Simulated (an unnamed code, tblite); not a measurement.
Cost and result up the ladder for fac-V(acnac)3 (C15H24N3O3V) (46 atoms). Charge 0, multiplicity 3. Geometry: PBE-D4/def2-SVP.

Cartesian coordinates in Å:
```
V 0.194 0.036 0.203
O 1.913 -0.829 -0.200
C 2.232 -2.076 -0.083
C 3.428 -2.512 -0.898
C 1.569 -2.986 0.753
C 0.533 -2.612 1.664
C 0.152 -3.597 2.747
N -0.043 -1.421 1.612
H 3.668 -3.583 -0.769
H 3.235 -2.305 -1.971
H 4.310 -1.902 -0.614
H 1.959 -4.012 0.814
H 0.078 -4.626 2.342
H -0.817 -3.334 3.218
H 0.927 -3.619 3.542
H -0.692 -1.246 2.391
O 0.440 1.362 -1.229
C 0.031 1.372 -2.449
C 0.407 2.599 -3.249
C -0.714 0.334 -3.046
C -1.090 -0.864 -2.390
C -1.847 -1.920 -3.166
N -0.795 -1.105 -1.110
H 0.022 2.572 -4.285
H 0.021 3.505 -2.739
H 1.513 2.699 -3.274
H -1.005 0.451 -4.099
H -2.017 -1.625 -4.218
H -2.834 -2.120 -2.698
H -1.286 -2.880 -3.162
H -1.115 -2.029 -0.789
O 1.019 1.301 1.511
C 0.609 2.431 1.949
C 1.645 3.285 2.646
C -0.730 2.875 1.854
C -1.779 2.078 1.338
C -3.202 2.583 1.445
N -1.568 0.888 0.774
H 1.226 4.223 3.054
H 2.112 2.704 3.467
H 2.458 3.530 1.931
H -0.989 3.847 2.294
H -3.258 3.587 1.905
H -3.816 1.888 2.057
H -3.671 2.632 0.439
H -2.436 0.421 0.487
```

The unnamed code on 2 threads of AMD EPYC 7R13 on a shared host and a share (18 GiB) of an NVIDIA H100 80GB HBM3; xTB runs through tblite. Times are rough, summed over both states, and most runs start from the orbitals of an earlier one. B2PLYP/def2-TZVP serves as the yardstick here, not as an exact answer. The other state is a doublet, and no other spin of it was run.

The xTB rows come from tblite. Correlated methods freeze 26 core orbitals; core or outer-core shells of V are correlated, in sets that lack core-valence functions. Single mean-field runs in def2-TZVP are fitted with def2-universal-jkfit.

Correlated methods converge slowly with the basis.

Raw xTB energies of ions are shifted by several eV, and xTB has no spin-polarisation term.

| level | functions | wall time | vertical IE (eV) | difference from B2PLYP/def2-TZVP (eV) | remarks |
| --- | --- | --- | --- | --- | --- |
| GFN2-xTB | 117 | – | 9.94 | 4.37 | – |
| GFN1-xTB | 141 | – | 11.17 | 5.60 | – |
| PBE-D4/def2-TZVP (with forces) | 840 | 19 s | 5.37 | -0.19 | – |
| HF/def2-TZVP | 840 | 28 s | 7.21 | 1.64 | – |
| PBE0-D4/def2-TZVP | 840 | 31 s | 6.02 | 0.45 | – |
| r2SCAN-D4/def2-TZVP | 840 | 32 s | 5.58 | 0.01 | spin-contaminated (⟨S²⟩ 0.84) (+1 doublet) |
| B97M-V/def2-TZVP (with forces) | 840 | 37 s | 5.71 | 0.14 | spin-contaminated (⟨S²⟩ 0.86) (+1 doublet) |
| B2PLYP/def2-TZVP | 840 | 47 s | 5.57 | 0.00 | – |
